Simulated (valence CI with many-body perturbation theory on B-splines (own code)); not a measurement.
Questions on Mc XIII

Method: relativistic CI+MBPT: three valence electrons over a frozen Dirac-Fock core [Rn] 5f14, a basis of 9 s, 9 p, 10 d, 8 f, 5 g, 3 h, 1 i functions for each j, with the one-electron correlation potential Σ1 (screened to all orders), the two-electron term Σ2, the three-electron term Σ3, Breit, model QED; selected single and double excitations, second order for the rest, scaled by the run's own slope (own B-spline code, finite nucleus).

No measured levels were compared; by estimate terms of the open shell hold to 2 to 4 % of their energy, and close levels can change places. Core correlation moves these levels by up to 13000 cm⁻¹, and in measured spectra 5 to 20 % of such shifts remained as error; rates that hang on mixing are uncertain with them. The list stops below the first excitations out of the core. The start configuration was taken from a lighter ion of the sequence.

Levels are named by their leading jj configuration (3d3/2^4 stands for four electrons in 3d with j = 3/2), which in mixed levels can hold well under half, so a name can repeat and another be missing.

Rates and lifetimes use the calculated energies. Strong lines usually hold to 10 to 20 %, long lifetimes can be off by a factor of two.

(1) What is the ground level?

(2) Name the longest-lived excited levels whose lifetime is computed, and their main decay.

(3) Among levels below 366150 cm⁻¹, which E1 lines absorb most strongly from the ground level?

(4) Where does the other parity begin?

(5) How well does LS coupling describe the low levels?

## Answers

(1) (6d3/2^3) J=3/2, composition 49 % 6d3 4F + 36 % 6d3 2D + 10 % 6d3 2P, g = 0.702.

(2) (6d3/2^2 6d5/2) J=7/2 at 58256 cm⁻¹ lives 38.5 ms, mostly by M1 to (6d3/2^2 6d5/2) J=5/2; (6d3/2^2 6d5/2) J=5/2 at 82573 cm⁻¹ lives 2.30 ms, mostly by M1 to (6d3/2^3) J=3/2; (6d3/2^2 6d5/2) J=1/2 at 58725 cm⁻¹ lives 1.22 ms, mostly by M1 to (6d3/2^3) J=3/2. The lifetime of (6d3/2^2 6d5/2) J=9/2 is too uncertain to give, and may be longer.

(3) to (6d3/2^2 7p1/2) J=3/2 at 27.51 nm, f = 0.362; to (6d3/2^2 7p1/2) J=5/2 at 28.44 nm, f = 0.101.

(4) At (6d3/2^2 7p1/2) J=5/2, 351650 cm⁻¹.

(5) Among the lowest 20 levels the leading LS term, summed over configurations, holds 58 % on average. For single configurations the figures are 58 % in LS and 96 % in jj coupling. Terms mix most in the J = 5/2 level at 119450 cm⁻¹, where the leading one holds 38 %.

Time and hardware: a run of the calculation behind this took 2.5 min of wall time on one thread of Intel Xeon at 2.3 GHz. The host was shared with other jobs, which can slow a run.
